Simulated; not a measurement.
Results of a calculation; reference values are marked as such.
Correlation energies from several functionals, in hartree. Species: Ne7+ [He] 2s1; Be+ [He] 2s1; Ge2+ [Ar] 3d10 4s2; Si4+ [Ne]. Code: a radial shooting solver on a logarithmic mesh with Libxc functionals. Model: non-relativistic Kohn-Sham, exchange-only B88, spin-polarised, spherical densities, point nucleus. Every spin shell is full or empty, so the densities are truly spherical. Functionals are evaluated on that one density, not self-consistently.

| functional | Ne7+ | Be+ | Ge2+ | Si4+ |
|---|---|---|---|---|
| PW92 | -0.24137 | -0.17269 | -2.7669 | -0.87674 |
| Wigner | -0.11588 | -0.10846 | -1.6035 | -0.53531 |
| Chachiyo | -0.23779 | -0.16928 | -2.7265 | -0.86195 |
| PW91 | -0.073814 | -0.061822 | -1.5827 | -0.43328 |
| AM05 | -0.21135 | -0.15096 | -2.5511 | -0.79159 |
| OP (B88) | -0.082451 | -0.068467 | -1.4261 | -0.43393 |
| TPSS | -0.056194 | -0.051946 | -1.4587 | -0.39291 |
| revTPSS | -0.058510 | -0.054850 | -1.4809 | -0.40172 |
| r2SCAN | -0.058429 | -0.050313 | -1.4805 | -0.38200 |
| B95 | -0.086737 | -0.062044 | -1.7607 | -0.46950 |
| Tao-Mo | -0.040666 | -0.036968 | -1.3900 | -0.35333 |

Time and hardware: 4 timed runs behind this needed 0.06 to 0.16 s of wall time each, on one thread (processor not recorded).
